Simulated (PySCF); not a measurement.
## Basis-set dependence of population analyses: `CNB(C)F`

Species: C2H7BFN.
Bonds: C1–N2, N2–B3, B3–C4, B3–F5. Hydrogens: H6, H7, H8 on C1; H9 on N2; H10, H11, H12 on C4.

PBE0 throughout (PySCF), one geometry, spherical d and f functions. Isolated species at its PBE0-D3(BJ)/def2-SVP geometry (one conformer only). Atoms taken as equivalent share a column and are averaged. The first 7 of 8 kinds of atom are listed.

Mulliken charges (e):

| basis | functions | C1 | N2 | B3 | C4 | F5 | H6/H7/H8 | H9 |
| --- | --- | --- | --- | --- | --- | --- | --- | --- |
| STO-3G | 32 | -0.147 | -0.394 | +0.361 | -0.345 | -0.143 | +0.087 | +0.197 |
| 6-31G | 59 | -0.318 | -0.709 | +0.717 | -0.738 | -0.341 | +0.175 | +0.335 |
| pcSseg-0 | 59 | -0.414 | -0.853 | +0.964 | -1.083 | -0.352 | +0.230 | +0.335 |
| 6-31G* | 84 | -0.378 | -0.579 | +0.576 | -0.745 | -0.302 | +0.179 | +0.341 |
| cc-pVDZ | 105 | 0.000 | -0.090 | +0.043 | -0.197 | -0.150 | +0.049 | +0.097 |
| def2-SVP | 105 | +0.039 | -0.190 | +0.077 | -0.213 | -0.162 | +0.044 | +0.144 |
| 6-311+G(2d,p) | 177 | -0.371 | -0.488 | +0.794 | -0.702 | -0.365 | +0.140 | +0.248 |
| aug-cc-pVDZ | 178 | +0.810 | -0.057 | +0.755 | +0.530 | -0.585 | -0.205 | -0.079 |
| def2-TZVP | 197 | -0.265 | -0.285 | +0.304 | -0.469 | -0.281 | +0.125 | +0.222 |
| IGLO-III | 245 | -0.312 | -0.368 | +0.707 | -0.552 | -0.403 | +0.120 | +0.203 |
| cc-pVTZ | 248 | -0.196 | -0.111 | +0.185 | -0.392 | -0.234 | +0.095 | +0.151 |

IAO charges (e):

```json
{"basis": "STO-3G", "functions": "32", "C1": "-0.303", "N2": "-0.345", "B3": "+0.348", "C4": "-0.537", "F5": "-0.182", "H6/H7/H8": "+0.135", "H9": "+0.217"}
{"basis": "6-31G", "functions": "59", "C1": "-0.318", "N2": "-0.408", "B3": "+0.482", "C4": "-0.606", "F5": "-0.342", "H6/H7/H8": "+0.148", "H9": "+0.270"}
{"basis": "pcSseg-0", "functions": "59", "C1": "-0.302", "N2": "-0.394", "B3": "+0.459", "C4": "-0.597", "F5": "-0.327", "H6/H7/H8": "+0.143", "H9": "+0.263"}
{"basis": "6-31G*", "functions": "84", "C1": "-0.289", "N2": "-0.418", "B3": "+0.512", "C4": "-0.592", "F5": "-0.345", "H6/H7/H8": "+0.138", "H9": "+0.264"}
{"basis": "cc-pVDZ", "functions": "105", "C1": "-0.288", "N2": "-0.408", "B3": "+0.496", "C4": "-0.592", "F5": "-0.346", "H6/H7/H8": "+0.138", "H9": "+0.266"}
{"basis": "def2-SVP", "functions": "105", "C1": "-0.279", "N2": "-0.403", "B3": "+0.492", "C4": "-0.583", "F5": "-0.343", "H6/H7/H8": "+0.135", "H9": "+0.263"}
{"basis": "6-311+G(2d,p)", "functions": "177", "C1": "-0.299", "N2": "-0.427", "B3": "+0.512", "C4": "-0.611", "F5": "-0.358", "H6/H7/H8": "+0.144", "H9": "+0.274"}
{"basis": "aug-cc-pVDZ", "functions": "178", "C1": "-0.297", "N2": "-0.423", "B3": "+0.506", "C4": "-0.607", "F5": "-0.356", "H6/H7/H8": "+0.143", "H9": "+0.274"}
{"basis": "def2-TZVP", "functions": "197", "C1": "-0.298", "N2": "-0.427", "B3": "+0.518", "C4": "-0.612", "F5": "-0.359", "H6/H7/H8": "+0.143", "H9": "+0.273"}
{"basis": "IGLO-III", "functions": "245", "C1": "-0.300", "N2": "-0.429", "B3": "+0.516", "C4": "-0.613", "F5": "-0.359", "H6/H7/H8": "+0.144", "H9": "+0.275"}
{"basis": "cc-pVTZ", "functions": "248", "C1": "-0.299", "N2": "-0.426", "B3": "+0.516", "C4": "-0.612", "F5": "-0.357", "H6/H7/H8": "+0.143", "H9": "+0.273"}
```

Hirshfeld charges (e):

```
        basis  functions      C1      N2      B3      C4      F5  H6/H7/H8      H9
       STO-3G         32  +0.029  -0.184  +0.166  -0.120  -0.090    +0.019  +0.107
        6-31G         59  -0.041  -0.178  +0.202  -0.180  -0.171    +0.041  +0.126
     pcSseg-0         59  -0.044  -0.172  +0.208  -0.190  -0.168    +0.041  +0.125
       6-31G*         84  -0.044  -0.179  +0.201  -0.179  -0.161    +0.039  +0.127
      cc-pVDZ        105  -0.052  -0.175  +0.203  -0.196  -0.156    +0.042  +0.127
     def2-SVP        105  -0.055  -0.177  +0.213  -0.201  -0.162    +0.043  +0.128
6-311+G(2d,p)        177  -0.057  -0.194  +0.231  -0.197  -0.176    +0.045  +0.129
  aug-cc-pVDZ        178  -0.065  -0.193  +0.229  -0.205  -0.169    +0.047  +0.128
    def2-TZVP        197  -0.061  -0.191  +0.229  -0.201  -0.172    +0.045  +0.129
     IGLO-III        245  -0.065  -0.194  +0.233  -0.204  -0.172    +0.047  +0.128
      cc-pVTZ        248  -0.062  -0.189  +0.227  -0.203  -0.169    +0.045  +0.129
```

Some averages cover members that differ in this geometry, most widely: H6/H7/H8, Mulliken in aug-cc-pVDZ -0.301 to -0.153 e.

Task: Which scheme is steadiest as the basis changes?

Result: Largest range over the bases for any column: Hirshfeld 0.09 e, IAO 0.18 e, Mulliken 1.61 e. Hirshfeld charges move least and Mulliken charges most, counted in e. Without the minimal STO-3G basis the ranges are Hirshfeld 0.03, IAO 0.06, Mulliken 1.61 e.

Task: How much do the charges still move between the two largest bases, IGLO-III and cc-pVTZ?

Result: At most, over all atoms: Mulliken 0.522 e, IAO 0.002 e, Hirshfeld 0.006 e.

Task: What do the same runs give for the total energy, the frontier levels and the dipole moment?

Result: 
| basis | energy (Eh) | HOMO (eV) | LUMO (eV) | μ (D) |
| --- | --- | --- | --- | --- |
| STO-3G | -256.2973 | -4.70 | 5.17 | 1.52 |
| 6-31G | -259.6258 | -7.29 | 1.88 | 2.42 |
| pcSseg-0 | -259.1139 | -7.46 | 1.82 | 2.50 |
| 6-31G* | -259.6794 | -7.20 | 2.01 | 2.00 |
| cc-pVDZ | -259.7002 | -7.30 | 1.78 | 2.14 |
| def2-SVP | -259.4997 | -7.38 | 1.74 | 2.18 |
| 6-311+G(2d,p) | -259.7721 | -7.53 | 0.07 | 2.22 |
| aug-cc-pVDZ | -259.7188 | -7.51 | -0.15 | 2.18 |
| def2-TZVP | -259.7941 | -7.51 | 0.90 | 2.16 |
| IGLO-III | -259.8022 | -7.52 | 0.58 | 2.18 |
| cc-pVTZ | -259.7861 | -7.48 | 1.11 | 2.15 |

The dipole is fixed by the density alone, so its range of 0.98 D shows that the density itself changes with the basis, not only its division among atoms.

Time and hardware: 11 timed runs behind this (inputs of 12 atoms) took 2.5 to 28 s of wall time each (median 8.3 s), on one thread of Arm Neoverse V1. Among them: PBE0/STO-3G NMR shielding, 2.5 s; PBE0/6-31G NMR shielding, 4.8 s; PBE0/def2-SVP NMR shielding, 8 s; PBE0/6-311+G(2d,p) NMR shielding, 16 s; PBE0/def2-TZVP NMR shielding, 20 s; PBE0/cc-pVTZ NMR shielding, 28 s. This isn't a like-for-like benchmark. The hosts were shared, so the times are rough.
